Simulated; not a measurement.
Q: Name a neutral molecule of B, C, Cl, O, Sn and H with HOMO energy (PBE0/def2-TZVPP) between -8.35 and -8.05 eV and LUMO energy (B3LYP/def2-TZVPP) between -1.85 and -1.55 eV (PBE0-D4/def2-TZVP geometry).

A: `[Cl][SnH]1[CH2]B[O]1` (-8.09 eV, -1.65 eV). Other molecules can fit too; these were computed, each in one conformer that needn't be the lowest.

B3LYP here is the variant with VWN-RPA as its local correlation; programs differ in this.

Wall times of runs on this molecule (9 atoms): PBE0-D4/def2-TZVPP single point, 4.9 s; PBE0-D4/def2-TZVP vibrational analysis, 4.1 min. They ran on 4 threads (processor not recorded). The program was a development build.
